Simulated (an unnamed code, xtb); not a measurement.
**C2HFGa: which of two isomers lies lower**

Structure I is `F/[C]=[CH]\[Ga]`, a doublet and structure II is `F/[C]=[CH]/[Ga]`, a doublet. Both are isolated molecules in the gas phase, relaxed with r2SCAN-D4/def2-SVP.

I (Å):

```yaml
atoms:
  - { symbol: C, position_ang: [-0.7183, -0.4054, -0.3950] }
  - { symbol: C, position_ang: [0.3185, -1.1433, -0.7711] }
  - { symbol: F, position_ang: [-1.9203, -0.3935, -0.9660] }
  - { symbol: Ga, position_ang: [-0.0345, -2.3438, -2.3751] }
  - { symbol: H, position_ang: [1.2579, -1.0581, -0.2121] }
```

II (Å):

```xyz
5

C    -0.5952   -1.2887   -0.6780
C     0.3928   -0.6415   -1.2459
F     1.1760    0.3806   -0.9902
Ga   -0.9688   -2.7155   -2.1017
H    -1.0254   -1.0396    0.3057
```

Question: Estimate which is lower in electronic energy at CCSD(T)/def2-SVP, and by roughly how much.

Answer: The CCSD(T)/def2-SVP calculation puts structure I lower, by 18.7 kJ/mol.

How the difference moves with the method:

```csv
level,geometry,E(II) − E(I) (kJ/mol),departure from the last row (kJ/mol),"job, with rough time for the two"
r2SCAN-D4/def2-SVP,r2SCAN-D4/def2-SVP,+17.1,−1.6,"optimisation, 3.4 min"
HF/def2-SVP,r2SCAN-D4/def2-SVP,+20.2,+1.5,part of the CCSD(T) run
MP2/def2-SVP,r2SCAN-D4/def2-SVP,+7.3,−11.4,part of the CCSD(T) run
CCSD(T)/def2-SVP,r2SCAN-D4/def2-SVP,+18.7,,"single point, 39 s"
```

As drawn, both hold the same kinds of bond in the same numbers.

The levels shown agree on the order. The largest departure from CCSD(T)/def2-SVP is that of MP2/def2-SVP, 11.4 kJ/mol. Levels run at GFN2-xTB geometries aren't shown. MP2 in a larger basis moves the difference by −2.3 kJ/mol, a step that isn't added because spin contamination makes open-shell MP2 unreliable in this search.

With harmonic frequencies from r2SCAN-D4/def2-SVP (ideal gas, rigid rotor, one conformer each, 298.15 K, 1 atm): on the last row, ΔE + ΔZPE = +16.8 kJ/mol. A mode under 50 cm⁻¹ makes harmonic enthalpies and free energies unreliable, so none is given.

Open shells are spin-unrestricted, with notable spin contamination under HF/def2-SVP, MP2/def2-SVP, CCSD(T)/def2-SVP. The correlated steps freeze 12 core orbitals; the filled d shell of Ga is correlated, in a basis made for valence electrons. Programs: unnamed code; the last row on 1 thread of Arm Neoverse V2 on a shared host.

Run times (inputs of 5 atoms): wall time, on one thread of Arm Neoverse V2. The machines were shared, and the unnamed code was a development build.
